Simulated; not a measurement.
A set of 12 reactions (ligand exchange), with CCSD(T)/CBS values in kJ/mol:

```
                                                                              reaction      ΔE
                          `[OH][GeH2][SH]` + `O[SiH2]O` → `O[SiH2][O][GeH2][OH]` + H₂S    -1.4
                                `C[N](C)[InH][OH]` + CH₃NH₂ → `C[NH][InH][OH]` + `CNC`     3.5
          `[CH3][GeH2][B](O)O` + `FC(F)(F)[TeH]` → `OB(O)[Te]C(F)(F)F` + `[CH3][GeH3]`   -68.4
                                 `N=[C](F)[GeH3]` + `N=C=S` → `S=C=[N][GeH3]` + `N=CF`   -68.3
`[SiH3]OC[SiH2]Cl` + `[NH2][In]([OH])[SH]` → `[NH2][In]([SH])[O][SiH3]` + `OC[SiH2]Cl`   -21.0
       `O[SiH](O)C[SiH](Cl)Cl` + `O[SiH](O)F` → `O[SiH](O)O[SiH](O)F` + `C[SiH](Cl)Cl`  -117.7
                             `B[CH2][GaH2]` + `N=C(O)Cl` → `BOC(=N)Cl` + `[CH3][GaH2]`   -62.6
                `CC(C)(C)[CH2][Ga]([F])[F]` + CH₃SH → `C[S][Ga]([F])[F]` + `CC(C)(C)C`   -73.4
                              `C[Si](C)(C)OBF` + `C[SeH]` → `C[Se]BF` + `C[Si](C)(C)O`    81.4
          `C=C[SiH2][SiH](F)F` + `S[SiH](Cl)Cl` → `C=C[SiH2]S[SiH](Cl)Cl` + `F[SiH2]F`   -87.3
                              `O[SiH2][GeH2][SH]` + H₂S → `[SH][GeH2][SH]` + `O[SiH3]`   -36.5
             `[Cl][GeH2][NH][SiH](Cl)Cl` + CH₃NH₂ → `C[NH][GeH2][Cl]` + `N[SiH](Cl)Cl`     3.1
```

Calculated with an electronic-structure code (gas phase, PBE0-D4/def2-TZVP geometries, no zero-point term in ΔE). CCSD(T)/CBS adds triple-zeta CCSD(T) − MP2 to the extrapolated MP2 energy (def2 sets, frozen cores). This one scheme is used for every species. DFT in def2-TZVPP. Elements past krypton have def2 core potentials. For Ga, Ge, In, Se, Te outer-core shells are correlated without core-valence functions, which leaves a few kJ/mol of doubt a bond. Scalar relativity is left out up to krypton. One conformer a species, not always the lowest.

(1) Give the mean, mean absolute and largest difference (level minus CCSD(T)/CBS, kJ/mol) for: r2SCAN-D4, PBE0-D4, ωB97X-V, ωB97M-V, B2PLYP, PBE0, HF/def2-TZVPP, MP2/def2-TZVPP, SCS-MP2/def2-TZVPP, CCSD/def2-TZVPP, CCSD(T)/def2-TZVPP, HF/def2-QZVPP, MP2/def2-QZVPP, SCS-MP2/def2-QZVPP. (Estimate.)

The largest T1 diagnostic in the set is 0.019, for `N=C=S` (customary mark 0.02).

CCSD(T)/CBS is a level of theory with its own doubt, and the functionals carry their triple-zeta basis error, so these figures describe this set and don't rank the functionals.

Answers

(1) The program gave:
| level | mean | mean absolute | largest |
| --- | --- | --- | --- |
| r2SCAN-D4 | 0.9 | 3.7 | 8.4 |
| PBE0-D4 | 2.8 | 4.9 | 10.2 |
| ωB97X-V | 0.3 | 2.2 | 6.6 |
| ωB97M-V | 0.4 | 2.0 | 5.9 |
| B2PLYP | -1.4 | 3.9 | -8.2 |
| PBE0 | 2.5 | 6.5 | 18.8 |
| HF/def2-TZVPP | -8.5 | 13.7 | -30.4 |
| MP2/def2-TZVPP | -2.8 | 4.0 | -13.2 |
| SCS-MP2/def2-TZVPP | -3.5 | 4.4 | -11.2 |
| CCSD/def2-TZVPP | -1.1 | 3.4 | -7.3 |
| CCSD(T)/def2-TZVPP | -0.4 | 1.6 | -3.9 |
| HF/def2-QZVPP | -9.0 | 14.4 | -31.3 |
| MP2/def2-QZVPP | -2.7 | 3.9 | -14.5 |
| SCS-MP2/def2-QZVPP | -3.5 | 4.2 | -10.2 |

Wall-clock times of runs on species here (3 to 19 atoms): PBE0-D4/def2-TZVPP single point (46 runs), 0.25 to 15 s each on 2 to 4 threads, plus one NVIDIA H100 GPU for 10 of the runs; wB97X-V/def2-TZVPP single point (46 runs), 0.45 to 33 s each on 2 to 4 threads, plus one NVIDIA H100 GPU for 10 of the runs; wB97M-V/def2-TZVPP single point (46 runs), 0.7 to 43 s each on 2 to 4 threads, plus one NVIDIA H100 GPU for 10 of the runs; MP2/def2-QZVPP single point (39 runs), 3.2 to 45 s each on 2 to 4 threads, plus one NVIDIA H100 GPU for 13 of the runs; CCSD(T)/def2-TZVPP single point (46 runs), 0.3 s to 5.9 min each on 2 to 4 threads, plus one NVIDIA H100 GPU for 16 of the runs; PBE0-D4/def2-TZVP vibrational analysis (32 runs), 2.9 s to 3.9 min each on 2 to 4 threads, plus one NVIDIA H100 GPU for 2 of the runs. They ran on various AMD EPYC, Arm Neoverse and Intel Xeon processors (where recorded). Some hosts and some GPUs were shared with other jobs. The program was a development build.
